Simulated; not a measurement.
# Molecular dynamics of F2H4OW

The input (input.yaml):

```yaml
crystal:
  periodic: [false, false, false]
  atoms:
    - { symbol: W, position_ang: [-0.021979, -0.240404, 0.035324] }
    - { symbol: H, position_ang: [0.066662, 0.868507, 1.34071] }
    - { symbol: F, position_ang: [1.824319, -0.28064, 0.317242] }
    - { symbol: H, position_ang: [0.146142, 1.483943, -0.088682] }
    - { symbol: O, position_ang: [-1.840083, -0.259282, 0.364979] }
    - { symbol: H, position_ang: [-2.628596, -0.117736, 0.9187] }
    - { symbol: F, position_ang: [0.173723, -2.121215, -0.422748] }
    - { symbol: H, position_ang: [-0.087288, 0.410526, -1.521825] }
basis:
  gaussian: { orbitals: def2-SVP }
hamiltonian:
  xc: blyp
  dispersion: d4
md:
  timestep: 1.0
  n_steps: 150
  ensemble: nvt_nose_hoover
  temperature: 1500.0
  initial_velocities: maxwell_boltzmann
  seed: 573547
  nose_hoover: { tau: 20.0, chain_length: 3 }
```

Launched with:

```bash
$ dft run input.yaml --threads 1 --pin off --max-ram 2048MiB --backend cpu --events-out ev --progress --plain --runs-dir out
```

It starts from a relaxed structure.

Output, in part (step lines, the closing report, with atoms numbered from 0):

```
md step     0: t =     0.00 fs  T =  1500.0 K  F+E_penalty+E_count = -9367.39097098 eV  E_kin = 1.163340 eV  conserved = -9366.22763099 eV  (32 SCF iters)
[... lines left out ...]
Total energy: -9365.54029856 eV, -344.1772577809 hartree
Atom 0 at    -0.002812    -0.263258     0.193805 Å, force     2.327046     2.963310    -3.450839 eV/Å
Atom 1 at    -0.090494    -0.639544     1.745142 Å, force     0.135239    -0.997913     1.703072 eV/Å
Atom 2 at     1.736920     0.035805    -0.713926 Å, force    -2.102129    -0.692379     1.730943 eV/Å
Atom 3 at    -0.331050     1.068858     1.412500 Å, force     0.109768    -0.721535    -0.986233 eV/Å
Atom 4 at    -1.651403    -0.222215    -0.599427 Å, force    -1.545032    -0.594730     0.554481 eV/Å
Atom 5 at    -2.258767     0.214832     0.049432 Å, force    -0.288176     0.201453    -0.405342 eV/Å
Atom 6 at    -0.051847    -2.234464    -0.238275 Å, force     0.424493     1.678889     0.370418 eV/Å
Atom 7 at    -0.414533     1.751150    -0.196746 Å, force     0.938792    -1.837095     0.483500 eV/Å
Dipole moment:    -0.424486     0.247806     0.381246 e Å
```

The steps, from the saved trajectory:

```csv
time (fs),T (K),potential energy less start (eV),conserved less start (meV/atom)
0,1500,0.000,0.00
5,892,0.483,0.85
10,689,0.669,0.45
15,802,0.650,0.69
20,1059,0.622,0.89
25,1066,0.805,0.79
30,731,1.242,1.83
35,1256,0.964,0.72
40,1214,1.114,1.33
45,1521,0.966,0.52
50,1580,0.997,0.90
55,1662,1.013,1.59
60,1814,0.937,1.42
65,1727,1.023,2.06
70,1978,0.785,0.77
75,1490,1.101,1.60
80,1997,0.601,0.47
85,1574,0.784,0.92
90,877,1.188,1.47
95,884,1.119,1.26
100,1351,0.685,0.51
105,1409,0.567,0.07
110,753,1.032,1.11
115,961,0.854,0.70
120,865,0.956,1.44
125,1049,0.890,0.94
130,884,1.156,1.24
135,1344,1.027,0.60
140,1092,1.500,2.08
145,1609,1.345,1.55
150,1162,1.851,2.39
```

The run went to its last step. The conserved energy stayed within 2.9 meV per atom of its start (net change 2.4 meV per atom), so the integration is sound. The mean temperature of the second half is 20 % below the set value. A run of 0.15 ps of so small a system gives no equilibrium averages.

No bond is clearly made or broken; grazing contacts change: W1–H6 2.75 → 2.31 Å. Pairs count as bonded within 1.25 times the sum of covalent radii (0.12 Å more for H–H).

Last frame:

```xyz
8
Properties=species:S:1:pos:R:3
W -0.003 -0.263 0.194
H -0.090 -0.639 1.745
F 1.737 0.036 -0.714
H -0.331 1.069 1.413
O -1.651 -0.222 -0.599
H -2.259 0.215 0.049
F -0.052 -2.235 -0.238
H -0.414 1.751 -0.197
```

Time of the run: 10 min on 1 thread of Arm Neoverse V1, on a shared host, peak memory 0.12 GiB.
